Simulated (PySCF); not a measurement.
## Basis set benchmark on one molecule

Molecule: 3-fluorotoluene (Cc1cccc(F)c1, C$_{7}$H$_{7}$F).

Bonds (- single, = double, # triple, : aromatic): C1-C2 1.501 Å, C2:C3 1.401 Å, C3:C4 1.393 Å, C4:C5 1.393 Å, C5:C6 1.389 Å, C6-F7 1.334 Å, C6:C8 1.389 Å, C8:C2 1.399 Å. C1 carries H9, H10, H11; C3 carries H12; C4 carries H13; C5 carries H14; C8 carries H15.

Geometry PBE0-D3(BJ)/def2-SVP throughout; GIAO in PySCF, gas phase, one conformer, non-relativistic; equivalent atoms averaged; functional PBE0.

Reference values (measured; G. Saielli, R. Bini, A. Bagno, Computational 19F NMR. 2. Organic compounds, RSC Adv. 2014, ESI (exp. from Berger-Braun-Kalinowski 1994 and Everett 1995)): δ(F7) = -114.8 ppm vs CFCl3. Computed shifts are taken against CFCl3, calculated as an isolated molecule at each level.

Task: How do the basis sets STO-3G, pcSseg-0, 6-31G, 6-31G*, cc-pVDZ, def2-SVP, pcSseg-1, aug-cc-pVDZ, 6-311+G(2d,p), def2-TZVP perform against the reference? Times are CPU seconds on shared hosts with different chips, so compare them loosely.

Result: 
```csv
basis set,functions,F7,abs. error F,core-s
STO-3G,47,-14.2,100.6,3.8
pcSseg-0,86,-106.9,7.9,7.9
6-31G,86,-120.6,5.8,7.7
6-31G*,126,-105.9,8.9,12
cc-pVDZ,147,-100.5,14.3,18
def2-SVP,147,-91.7,23.1,16
pcSseg-1,171,-111.7,3.1,19
aug-cc-pVDZ,247,-112.1,2.7,37
"6-311+G(2d,p)",258,-118.9,4.1,34
def2-TZVP,290,-114.0,0.8,49
```

For ¹⁹F the closest is def2-TZVP (0.8 ppm) and the furthest STO-3G (100.6 ppm). Where a smaller basis beats a larger one, errors probably cancel. One molecule is a small sample, and vibrational and solvent effects are absent from the calculation.

A small basis that lands close on one nucleus may do so by chance; judge by the trend and by all nuclei.
